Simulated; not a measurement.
Series Cp2HfX2: binding per atom (eV) at several levels, gas phase, relaxed structures. Core potentials for Hf in the def2 sets, no spin–orbit coupling. Binding counts from free atoms in the multiplicity of their measured ground term, without zero-point energy. Names give formal oxidation states. The structures are stationary points that may keep the symmetry of their start. Remarks come from the PBE and PBE0 runs and from stability tests at other levels; not every state was tested.

| species | state | geometry | PBE-D4/def2-SVP | PBE-D4/def2-TZVP | r2SCAN-D4/def2-TZVP | PBE0-D4/def2-SVP | PBE0-D4/def2-TZVP | remarks |
| --- | --- | --- | --- | --- | --- | --- | --- | --- |
| HfCp2Br2 (C10H10Br2Hf) | singlet | PBE-D4/def2-SVP | 5.11 | 5.05 | 4.94 | 5.02 | 4.97 | – |
| HfCp2(CN)2 (C12H10HfN2) | singlet | PBE-D4/def2-SVP | 5.44 | 5.38 | 5.21 | 5.31 | 5.25 | – |
| HfCp2(NCS)2 (C12H10HfN2S2) | singlet | PBE-D4/def2-SVP | 5.36 | 5.30 | 5.13 | 5.22 | 5.17 | – |
| HfCp2Ph2 (C22H20Hf) | singlet | r2SCAN-D4/def2-SVP | 5.34 | 5.28 | 5.13 | 5.25 | 5.18 | restricted SCF unstable in HF |

Estimate the rows for HfCp2(OH)2 (C10H12HfO2) (singlet, PBE-D4/def2-SVP geometry).


```
                species    state         geometry  PBE-D4/def2-SVP  PBE-D4/def2-TZVP  r2SCAN-D4/def2-TZVP  PBE0-D4/def2-SVP  PBE0-D4/def2-TZVP
HfCp2(OH)2 (C10H12HfO2)  singlet  PBE-D4/def2-SVP             5.14              5.08                 4.96              5.04               4.98
```

Time and hardware: 63 timed runs behind this (inputs of 23 to 43 atoms) took 2.1 to 75 s of wall time each (median 8.5 s), on 2 to 4 threads of various AMD EPYC and Arm Neoverse processors, plus one NVIDIA H100 GPU for 39 of the runs. The hosts and some GPUs were shared, so the times are rough. The program was a development build.
